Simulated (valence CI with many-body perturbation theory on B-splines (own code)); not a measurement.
Forbidden lines of Mc¹⁰⁸⁺

Calculated by configuration interaction combined with many-body perturbation theory (CI+MBPT): five valence electrons over a frozen Dirac-Fock core [He], a basis of 11 s, 11 p, 10 d, 8 f, 5 g, 2 h functions for each j, with the one-electron correlation potential Σ1 (screened to all orders), the two-electron term Σ2, the three-electron term Σ3, Breit, model QED; selected single and double excitations, second order for the rest, scaled by the run's own slope (own B-spline code, finite nucleus).

No measured spectrum was set against this ion. As an estimate, large intervals hold to a few tenths of a per cent, small ones and those within an open d or f shell to about a per cent. Among the levels kept, up to 5200 cm⁻¹ of a level comes from second order outside the variational space, and about a tenth of that is noise between levels of different J, which matters for small intervals. The start configuration was taken from a lighter ion of the sequence.

Lines 51 to 100 of 105 in falling wavelength, among levels below 39547 eV, chosen from the decays that carry over 1 % of a level's rate. Wavelengths and rates use the calculated energies. Electric multipoles are in the length gauge, E1 and E2 with the static RPA response of the core. S is in atomic units (e²a₀⁴ for E2 and M2, e²a₀⁶ for E3), for M1 in squared Bohr magnetons. Weak lines are less certain than strong ones. Lines between different terms over intervals too small for the method are left out, as are lines whose strength nearly cancels.

Levels are named by their leading jj configuration (3d3/2^4 stands for four electrons in 3d with j = 3/2), which in mixed levels can hold well under half, so a name can repeat and another be missing. Letters in brackets count levels of one name in rising energy.

| λ vac (Å) | Upper | Lower | Type | A (s⁻¹) | S (a.u.) |
| --- | --- | --- | --- | --- | --- |
| 0.6163 | (2s^2 2p1/2 2p3/2 3p1/2) J=3/2 [b] | (2s^2 2p1/2 2p3/2^2) J=5/2 | M1 | 9.66e+11 | 3.35e-02 |
| 0.6160 | (2s^2 2p1/2 2p3/2 3p1/2) J=3/2 [b] | (2s^2 2p1/2 2p3/2^2) J=3/2 | M1 | 3.25e+12 | 1.13e-01 |
| 0.6160 | (2s^2 2p1/2 2p3/2 3p1/2) J=3/2 [b] | (2s^2 2p1/2 2p3/2^2) J=3/2 | E2 | 2.56e+12 | 8.12e-07 |
| 0.5221 | (2s^2 2p1/2 2p3/2 3p3/2) J=3/2 [b] | (2s^2 2p1/2 2p3/2^2) J=1/2 | E2 | 8.25e+12 | 1.14e-06 |
| 0.5220 | (2s^2 2p1/2 2p3/2 3p3/2) J=5/2 [b] | (2s^2 2p1/2 2p3/2^2) J=1/2 | E2 | 8.31e+12 | 1.73e-06 |
| 0.5220 | (2s 2p1/2^2 2p3/2 3p3/2) J=7/2 | (2s 2p1/2^2 2p3/2^2) J=5/2 | E2 | 1.48e+13 | 4.11e-06 |
| 0.5216 | (2s 2p1/2^2 2p3/2 3p3/2) J=1/2 [b] | (2s 2p1/2^2 2p3/2^2) J=3/2 | E2 | 2.60e+13 | 1.79e-06 |
| 0.5215 | (2s^2 2p1/2^2 3p3/2) J=3/2 | (2s^2 2p1/2^2 2p3/2) J=3/2 | E2 | 2.07e+13 | 2.86e-06 |
| 0.5215 | (2s 2p1/2^2 2p3/2 3p3/2) J=3/2 [a] | (2s 2p1/2^2 2p3/2^2) J=5/2 | E2 | 1.01e+13 | 1.40e-06 |
| 0.5207 | (2s^2 2p1/2 2p3/2 3p3/2) J=5/2 [a] | (2s^2 2p1/2 2p3/2^2) J=5/2 | E2 | 3.30e+12 | 6.78e-07 |
| 0.5207 | (2s^2 2p1/2 2p3/2 3p3/2) J=7/2 | (2s^2 2p1/2 2p3/2^2) J=5/2 | E2 | 1.50e+13 | 4.09e-06 |
| 0.5206 | (2s^2 2p1/2 2p3/2 3p3/2) J=1/2 [a] | (2s^2 2p1/2 2p3/2^2) J=5/2 | E2 | 5.47e+12 | 3.74e-07 |
| 0.5206 | (2s^2 2p1/2 2p3/2 3p3/2) J=3/2 [a] | (2s^2 2p1/2 2p3/2^2) J=5/2 | E2 | 1.15e+13 | 1.57e-06 |
| 0.5205 | (2s^2 2p1/2 2p3/2 3p3/2) J=5/2 [a] | (2s^2 2p1/2 2p3/2^2) J=3/2 | E2 | 1.33e+13 | 2.73e-06 |
| 0.5204 | (2s^2 2p1/2 2p3/2 3p3/2) J=1/2 [a] | (2s^2 2p1/2 2p3/2^2) J=3/2 | E2 | 1.12e+13 | 7.65e-07 |
| 0.5204 | (2s 2p1/2^2 2p3/2 3p3/2) J=1/2 [a] | (2s 2p1/2^2 2p3/2^2) J=5/2 | E2 | 2.41e+13 | 1.65e-06 |
| 0.5204 | (2s^2 2p1/2 2p3/2 3p3/2) J=3/2 [a] | (2s^2 2p1/2 2p3/2^2) J=3/2 | E2 | 4.99e+12 | 6.80e-07 |
| 0.5182 | (2s^2 2p1/2 2p3/2 3p3/2) J=1/2 [b] | (2s^2 2p1/2 2p3/2^2) J=5/2 | E2 | 2.64e+13 | 1.76e-06 |
| 0.5180 | (2s^2 2p1/2 2p3/2 3p3/2) J=1/2 [b] | (2s^2 2p1/2 2p3/2^2) J=3/2 | E2 | 1.56e+13 | 1.04e-06 |
| 0.5033 | (2s 2p1/2^2 2p3/2 3d5/2) J=9/2 | (2s 2p1/2^2 2p3/2^2) J=5/2 | M2 | 2.88e+12 | 8.29e-07 |
| 0.5033 | (2s 2p1/2^2 2p3/2 3d5/2) J=9/2 | (2s 2p1/2^2 2p3/2^2) J=5/2 | E3 | 1.93e+11 | 5.02e-08 |
| 0.5017 | (2s^2 2p1/2 2p3/2 3d5/2) J=9/2 | (2s^2 2p1/2 2p3/2^2) J=5/2 | M2 | 2.88e+12 | 8.18e-07 |
| 0.5017 | (2s^2 2p1/2 2p3/2 3d5/2) J=9/2 | (2s^2 2p1/2 2p3/2^2) J=5/2 | E3 | 1.96e+11 | 4.98e-08 |
| 0.5016 | (2s^2 2p1/2 2p3/2 3d5/2) J=7/2 [a] | (2s^2 2p1/2 2p3/2^2) J=3/2 | M2 | 2.52e+12 | 5.71e-07 |
| 0.3844 | (2s^2 2p1/2^2 4p3/2) J=3/2 | (2s^2 2p1/2^2 2p3/2) J=3/2 | E2 | 8.06e+12 | 2.42e-07 |
| 0.3798 | (2s^2 2p1/2^2 4f5/2) J=5/2 | (2s^2 2p1/2^2 2p3/2) J=3/2 | E2 | 2.22e+13 | 9.39e-07 |
| 0.3782 | (2s^2 2p1/2^2 4f7/2) J=7/2 | (2s^2 2p1/2^2 2p3/2) J=3/2 | E2 | 9.01e+13 | 4.98e-06 |
| 0.3428 | (2s^2 2p1/2^2 5p3/2) J=3/2 | (2s^2 2p1/2^2 2p3/2) J=3/2 | E2 | 4.00e+12 | 6.76e-08 |
| 0.3409 | (2s^2 2p1/2^2 5f5/2) J=5/2 | (2s^2 2p1/2^2 2p3/2) J=3/2 | E2 | 1.55e+13 | 3.83e-07 |
| 0.3402 | (2s^2 2p1/2^2 5f7/2) J=7/2 | (2s^2 2p1/2^2 2p3/2) J=3/2 | E2 | 6.26e+13 | 2.04e-06 |
| 0.3369 | (2s^2 2p1/2 2p3/2 3p3/2) J=5/2 [a] | (2s^2 2p1/2^2 2p3/2) J=3/2 | M1 | 6.08e+12 | 5.17e-02 |
| 0.3369 | (2s^2 2p1/2 2p3/2 3p3/2) J=5/2 [a] | (2s^2 2p1/2^2 2p3/2) J=3/2 | E2 | 3.42e+12 | 7.96e-08 |
| 0.3369 | (2s^2 2p1/2 2p3/2 3p3/2) J=7/2 | (2s^2 2p1/2^2 2p3/2) J=3/2 | E2 | 1.96e+13 | 6.08e-07 |
| 0.3369 | (2s^2 2p1/2 2p3/2 3p3/2) J=1/2 [a] | (2s^2 2p1/2^2 2p3/2) J=3/2 | E2 | 8.35e+12 | 6.47e-08 |
| 0.3369 | (2s^2 2p1/2 2p3/2 3p3/2) J=1/2 [a] | (2s^2 2p1/2^2 2p3/2) J=3/2 | M1 | 4.20e+12 | 1.19e-02 |
| 0.3369 | (2s^2 2p1/2 2p3/2 3p3/2) J=3/2 [a] | (2s^2 2p1/2^2 2p3/2) J=3/2 | E2 | 1.64e+13 | 2.55e-07 |
| 0.3364 | (2s^2 2p1/2 2p3/2 3p3/2) J=3/2 [b] | (2s^2 2p1/2^2 2p3/2) J=3/2 | M1 | 5.81e+12 | 3.28e-02 |
| 0.3364 | (2s^2 2p1/2 2p3/2 3p3/2) J=3/2 [b] | (2s^2 2p1/2^2 2p3/2) J=3/2 | E2 | 3.64e+12 | 5.60e-08 |
| 0.3364 | (2s^2 2p1/2 2p3/2 3p3/2) J=5/2 [b] | (2s^2 2p1/2^2 2p3/2) J=3/2 | E2 | 1.70e+13 | 3.93e-07 |
| 0.3359 | (2s^2 2p1/2 2p3/2 3p3/2) J=1/2 [b] | (2s^2 2p1/2^2 2p3/2) J=3/2 | E2 | 1.16e+13 | 8.89e-08 |
| 0.3359 | (2s^2 2p1/2 2p3/2 3p3/2) J=1/2 [b] | (2s^2 2p1/2^2 2p3/2) J=3/2 | M1 | 3.04e+12 | 8.54e-03 |
| 0.3307 | (2s 2p1/2^2 2p3/2 3d3/2) J=5/2 [a] | (2s^2 2p1/2^2 2p3/2) J=3/2 | E2 | 1.14e+14 | 2.41e-06 |
| 0.3306 | (2s 2p1/2^2 2p3/2 3d3/2) J=7/2 | (2s^2 2p1/2^2 2p3/2) J=3/2 | E2 | 1.93e+14 | 5.44e-06 |
| 0.3306 | (2s 2p1/2^2 2p3/2 3d3/2) J=3/2 [a] | (2s^2 2p1/2^2 2p3/2) J=3/2 | E2 | 4.13e+13 | 5.82e-07 |
| 0.3291 | (2s 2p1/2^2 2p3/2 3d3/2) J=3/2 [b] | (2s^2 2p1/2^2 2p3/2) J=3/2 | E2 | 1.49e+14 | 2.05e-06 |
| 0.3291 | (2s 2p1/2^2 2p3/2 3d3/2) J=5/2 [b] | (2s^2 2p1/2^2 2p3/2) J=3/2 | E2 | 9.23e+13 | 1.91e-06 |
| 0.3289 | (2s^2 2p1/2 2p3/2 3d5/2) J=7/2 [a] | (2s^2 2p1/2^2 2p3/2) J=3/2 | M2 | 2.61e+12 | 7.19e-08 |
| 0.3289 | (2s 2p1/2^2 2p3/2 3d3/2) J=1/2 [b] | (2s^2 2p1/2^2 2p3/2) J=3/2 | E2 | 1.92e+14 | 1.32e-06 |
| 0.3289 | (2s^2 2p1/2 2p3/2 3d5/2) J=9/2 | (2s^2 2p1/2^2 2p3/2) J=3/2 | E3 | 9.99e+11 | 1.32e-08 |
| 0.3242 | (2s 2p1/2^2 2p3/2 3d5/2) J=5/2 [a] | (2s^2 2p1/2^2 2p3/2) J=3/2 | E2 | 1.65e+14 | 3.16e-06 |

Run time: the run behind this took 1.7 min of wall time on one thread of Intel Xeon Platinum 8488C (Sapphire Rapids). The host was shared with other jobs, which can slow a run.
